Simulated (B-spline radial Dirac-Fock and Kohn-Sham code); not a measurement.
# Characteristic X-ray lines: Lr⁵⁹⁺

System: Lr⁵⁹⁺, configuration [Kr] 4d8.

Calculated with an atomic code on a B-spline grid, using relaxed Dirac-Fock hole states (ΔSCF) with Breit and QED corrections and a finite nucleus. A line energy is the difference of two single-hole energies; the list is a selection of electric-dipole transitions between resolved j subshells. The model has no electron correlation.

```csv
line,energy (eV),wavelength (Å)
Kβ2',151957.5,0.081591
Kβ2'',151419.8,0.081881
Kβ1,147206.4,0.084225
Kβ3,145556.8,0.085179
Kα1,130608.7,0.094928
Kα2,123860.9,0.10010
Lγ3,29083.8,0.42630
Lγ2,28546.2,0.43433
Lγ5,27351.4,0.45330
Lβ3,24332.8,0.50954
Lβ4,22683.2,0.54659
Lη,21252.6,0.58338
```
